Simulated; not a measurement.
Reaction (ligand exchange at the Si–N bond): `[SiH3]N[CH2][GeH3]` + `C[O][In]([OH])[OH]` → `C[O][In]([OH])[O][SiH3]` + `N[CH2][GeH3]`

Computed with an electronic-structure code on PBE0-D4/def2-TZVP structures; ΔE is electronic, products minus reactants. CBS: MP2 limit from def2 TZ/QZ plus the TZ coupled-cluster correction, frozen cores. Functionals use def2-TZVPP. B3LYP here is the variant with VWN-RPA as its local correlation; programs differ in this. def2 core potentials past Kr. For Ge, In outer-core shells are correlated without core-valence functions, which leaves a few kJ/mol of doubt a bond. Scalar relativity is left out up to krypton. Each species was taken in one conformer, which may not be the lowest.

`[SiH3]N[CH2][GeH3]`:

```xyz
13

Si    1.324    1.753   -0.411
N     0.183    0.682    0.301
C     0.205   -0.749    0.073
Ge   -1.604   -1.518    0.204
H     0.925    3.135   -0.042
H     2.739    1.537    0.021
H     1.292    1.566   -1.886
H    -0.245    0.955    1.171
H     0.564   -0.944   -0.942
H     0.879   -1.290    0.750
H    -2.485   -0.992   -0.940
H    -2.220   -1.078    1.547
H    -1.557   -3.057    0.156
```

`C[O][In]([OH])[OH]`:

Cartesian coordinates in Å:
```
C 0.447 1.271 1.383
O 0.087 1.147 0.028
In -0.253 -0.603 -0.813
O -0.752 -0.682 -2.720
O -0.095 -2.263 0.242
H 1.391 0.764 1.619
H 0.577 2.336 1.602
H -0.321 0.881 2.063
H -0.794 0.192 -3.118
H -0.287 -3.042 -0.287
```

`C[O][In]([OH])[O][SiH3]`:

```xyz
13

C    -0.184    0.891    1.953
O     1.132    0.925    1.450
In    1.552    0.160   -0.307
O     3.336    0.122   -1.117
O     0.093   -0.638   -1.383
Si   -1.509   -0.896   -1.264
H    -0.904    1.401    1.300
H    -0.185    1.409    2.917
H    -0.547   -0.130    2.122
H     3.307   -0.296   -1.982
H    -1.844   -1.725   -0.068
H    -1.984   -1.609   -2.480
H    -2.263    0.386   -1.142
```

`N[CH2][GeH3]`:

Z-matrix (Å, degrees):
```
C
Ge 1 1.966
N 1 1.455 2 109.9
H 1 1.093 2 106.8 3 118.0
H 1 1.100 2 108.8 3 -126.9
H 2 1.540 1 110.4 3 173.0
H 2 1.542 1 108.9 3 53.8
H 2 1.536 1 110.6 3 -65.7
H 3 1.013 1 111.1 2 176.9
H 3 1.012 1 111.0 2 -64.1
```

| level | ΔE (kJ/mol) | difference from CCSD(T)/CBS |
| --- | --- | --- |
| PBE0-D4 | -51.3 | 6.4 |
| B3LYP-D4 | -53.7 | 4.0 |
| ωB97X-V | -56.3 | 1.4 |
| ωB97M-V | -55.3 | 2.4 |
| PBE | -45.6 | 12.1 |
| r2SCAN | -55.0 | 2.7 |
| PBE0 | -51.0 | 6.7 |
| B3LYP | -53.4 | 4.3 |
| MP2/def2-TZVPP | -56.6 | 1.1 |
| SCS-MP2/def2-TZVPP | -59.3 | -1.6 |
| CCSD/def2-TZVPP | -60.0 | -2.3 |
| HF/def2-QZVPP | -71.1 | -13.4 |
| SCS-MP2/def2-QZVPP | -59.1 | -1.4 |
| HF/CBS(def2) | -71.2 | -13.5 |
| MP2/CBS(def2) | -55.7 | 2.0 |
| CCSD/CBS(def2) | -59.1 | -1.4 |
| CCSD(T)/CBS | -57.7 | 0 |

Largest T1 diagnostic among the species: 0.017.

In def2-TZVPP, CCSD(T) changes the Hartree–Fock value by +11.4 kJ/mol (the triples alone add +1.4 kJ/mol) and MP2 changes it by +13.4 kJ/mol. From PBE to PBE0 (25 % exact exchange), in def2-TZVPP and without D4, ΔE moves by −5.4 kJ/mol.

CCSD(T)/CBS has its own doubt, a few kJ/mol and more with outer-core shells, so smaller differences from it don't rank the levels.

Wall-clock times of runs on species here (10 to 13 atoms): PBE0-D4/def2-TZVPP single point (4 runs), 2.5 to 12 s each on 2 to 4 threads; B97M-V/def2-TZVPP single point (3 runs), 6.5 to 25 s each on 2 to 4 threads; wB97X-V/def2-TZVPP single point (4 runs), 7 to 27 s each on 2 to 4 threads; wB97M-V/def2-TZVPP single point (4 runs), 9.5 to 38 s each on 2 to 4 threads; PBE0-D4/def2-TZVP relaxation (4 runs), 21 to 52 s each on 2 to 4 threads, plus one NVIDIA H100 GPU for 2 of the runs; PBE0-D4/def2-TZVP vibrational analysis (2 runs), 2 to 2.3 min each on 2 to 4 threads. They ran on various AMD EPYC, Arm Neoverse and Intel Xeon processors (where recorded). Some hosts and some GPUs were shared with other jobs. The program was a development build.
